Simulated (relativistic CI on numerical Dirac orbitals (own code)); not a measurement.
Method of calculation: Dirac-Coulomb-Breit CI, separate exchange-only KLI orbitals for each configuration, a model potential for QED, unscaled Slater integrals (own radial code, finite nucleus).

CI space (outside the closed core [Ar]): 3d¹⁰4s, 3d¹⁰4p, 3d¹⁰4d, 3d¹⁰4f, 3d¹⁰5s, 3d¹⁰5p, 3d¹⁰5d, 3d⁹4s², 3d¹⁰5f, 3d¹⁰5g, 3d⁹4p², 3d⁸4s4p², 3d⁹4p4d, 3d¹⁰6s, 3d⁹4s4p, 3d¹⁰6p, 3d⁸4s4d², 3d⁹4p4f, 3d¹⁰6d, 3d¹⁰6f, 3d⁹4d², 3d⁸4s4f², 3d⁹4s4d, 3d⁹4d4f, 3d¹⁰7s, 3d⁹4f², 3d⁹4s4f, 3d¹⁰8s, 3d⁸4s²4p, 3d⁸4s²4d, 3d⁹4s5s, 3d⁸4s²4f, 3d⁹4s5p, 3d⁸4s4p4d, 3d⁹4s5d, 3d⁸4s4p4f. Levels of other configurations are missing.

At this charge energies of transitions that change n are usually good to better than 1 %, and those within a shell (Δn = 0) to a few per cent.

Outline of the computed level scheme of Ds LXXXII. Lowest level of each configuration: 3d¹⁰4s ²S1/2 at 0.00 eV; 3d¹⁰4p ²P°1/2 at 204.28 eV; 3d¹⁰4d ²D3/2 at 1363.48 eV; 3d¹⁰4f ²F°5/2 at 1807.02 eV; 3d¹⁰5s ²S1/2 at 3100.77 eV; 3d¹⁰5p ²P°1/2 at 3199.72 eV; 3d¹⁰5d ²D3/2 at 3755.51 eV; 3d⁹4s² ²D5/2 at 3811.59 eV; 3d¹⁰5f ²F°5/2 at 3962.58 eV.

Some strong electric-dipole decays among the lowest 16 levels: 3d¹⁰5f ²F°7/2 → 3d¹⁰4d ²D5/2 (1.2e+14 s⁻¹); 3d¹⁰5f ²F°5/2 → 3d¹⁰4d ²D3/2 (1.1e+14 s⁻¹); 3d¹⁰5s ²S1/2 → 3d¹⁰4p ²P°3/2 (8.4e+13 s⁻¹); 3d¹⁰5d ²D5/2 → 3d¹⁰4p ²P°3/2 (5.9e+13 s⁻¹); 3d¹⁰5p ²P°1/2 → 3d¹⁰4s ²S1/2 (5.7e+13 s⁻¹); 3d¹⁰5p ²P°1/2 → 3d¹⁰4d ²D3/2 (4.5e+13 s⁻¹); 3d¹⁰5s ²S1/2 → 3d¹⁰4p ²P°1/2 (2.4e+13 s⁻¹); 3d¹⁰4d ²D3/2 → 3d¹⁰4p ²P°1/2 (2.4e+13 s⁻¹).

LS names give the leading component of a level, which can be under half, so a name can repeat, a term be missing and a line seem to break the LS rules.

Run time: the calculation behind this needed 9.9 s of wall time on one thread (processor not recorded).
